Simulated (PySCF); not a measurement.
**Deuteron quadrupole couplings in dimethylphenylphosphine**

Compound: dimethylphenylphosphine, C₈H₁₁P.
Z-matrix (Å and degrees, PBE0-D3(BJ)/def2-SVP geometry), rows numbered from 1:
```
C 
P   1  1.8542
C   2  1.8446  1   99.43
C   2  1.8408  1   99.25  3  -104.23
C   4  1.4039  2  117.10  1   -75.74
C   5  1.3915  4  121.02  2  -179.21
C   6  1.3955  5  120.08  4     1.18
C   7  1.3925  6  119.52  5    -0.18
C   8  1.3956  7  120.35  6    -0.58
H   1  1.1014  2  112.31  3    49.20
H   1  1.0999  2  109.28  3   169.99
H   1  1.1009  2  109.19  3   -72.31
H   3  1.1002  2  110.06  1  -171.93
H   3  1.1019  2  113.36  1   -49.16
H   3  1.1005  2  107.93  1    71.12
H   5  1.0948  4  119.50  2     0.36
H   6  1.0929  5  119.82  4  -179.55
H   7  1.0926  6  120.24  5   179.39
H   8  1.0930  7  120.05  6   179.63
H   9  1.0919  4  120.35  2    -1.81
```

Level: PBE0/pcSseg-1 (PySCF, non-relativistic); Q(2H) = 0.00286 b; rigid geometry, the same for H and D, with no vibrational averaging.

Q: Tabulate Vzz, the asymmetry η and χzz = 234.96 MHz × Q × Vzz for every hydrogen position.

A: 
| atom | bonded to | bond length (Å) | Vzz (au) | η | χzz (kHz) |
| --- | --- | --- | --- | --- | --- |
| H10 | C1 | 1.101 | 0.2927 | 0.01 | 197 |
| H11 | C1 | 1.100 | 0.2961 | 0.02 | 199 |
| H12 | C1 | 1.101 | 0.2945 | 0.02 | 198 |
| H13 | C3 | 1.100 | 0.2951 | 0.01 | 198 |
| H14 | C3 | 1.102 | 0.2915 | 0.01 | 196 |
| H15 | C3 | 1.101 | 0.2953 | 0.02 | 198 |
| H16 | C5 | 1.095 | 0.2987 | 0.08 | 201 |
| H17 | C6 | 1.093 | 0.3038 | 0.06 | 204 |
| H18 | C7 | 1.093 | 0.3046 | 0.07 | 205 |
| H19 | C8 | 1.093 | 0.3036 | 0.07 | 204 |
| H20 | C9 | 1.092 | 0.3038 | 0.07 | 204 |

Q: How does χzz go with the bond length over the 11 C–H bonds?

A: A straight-line fit has a slope of -7.8 kHz for each 0.01 Å, with a correlation coefficient of -0.98, over lengths from 1.092 to 1.102 Å. The longer bonds have the smaller couplings here.

Q: A static deuteron (I = 1) shows a doublet split by (3/2)χ, (3/4)χ(1 + η) and (3/4)χ(1 − η) with the field along z, y and x of the gradient. What are these for H13?

A: With |χ| = 198.3 kHz and η = 0.007: 297, 150 and 148 kHz, to first order and without motion.

The structure is a single PBE0-D3(BJ)/def2-SVP conformer in the gas phase; no vibrational or solvent corrections. With so small a basis the couplings can be 20 % off.

Time and hardware: the PBE0/pcSseg-1 NMR shielding run behind this (20 atoms in its input) needed 43 s of wall time on one thread of Arm Neoverse V1, with a peak memory of 0.98 GiB. The host was shared with other jobs, which can slow a run.
